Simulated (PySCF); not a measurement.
**Gas-phase XPS of Cu(CO)(CN), computed**

Cu(CO)(CN), C2CuNO (singlet state).
Geometry (PBE0-D3(BJ)/def2-SVP, Å), atoms numbered from 1 in this order:
```
atom  x, y, z in Å
Cu1   -0.0018    0.0161    0.0194
C2     0.0047    0.0183    1.8608
O3     0.0099    0.0091    2.9875
C4    -0.0058   -0.0123   -1.8519
N5    -0.0070   -0.0312   -3.0159
```

Theory: delta-SCF UKS SCAN, pcX-2 on the ionised atom (unc-x2c-TZVPall on a metal), pcseg-1 elsewhere, spin-free X2C in PySCF 2.14.0. Vertical ΔSCF values, vacuum level as zero.

Question: List the computed XPS lines with their assignment.

Answer: 
```csv
atom(s),environment,level,binding energy (eV),2p1/2 (eV),count
Cu1,copper bonded to 2 C,Cu 2p3/2,940.47,961.12,1
C4,carbon bonded to Cu and N,C 1s,290.67,–,1
N5,nitrogen bonded to C,N 1s,404.09,–,1
```

Question: Give the binding energy of C 1s of C4 in hartree and in kJ/mol.

Answer: 290.67 eV = 10.6819 Eh = 28045 kJ/mol.

The list is incomplete; no value stands for C 1s of C2 (hole states with ⟨S²⟩ of 1 or more are left out). The 2p values add to the ΔSCF energy of one spin-free hole a correction within the shell (spin–orbit coupling, ligand field). 2p1/2 minus 2p3/2 (ligand field included): Cu 20.65 eV. Satellites of the metal's 2p lines aren't described. No level of oxygen is listed. Geometry: PBE0-D3(BJ)/def2-SVP; no solvent, vibrations or thermal averaging. Metal 2p energies of this one-determinant scheme are less reliable than its 1s energies.

Time: 23 s of wall time. Hardware: Arm Neoverse V1, one thread (shared host).
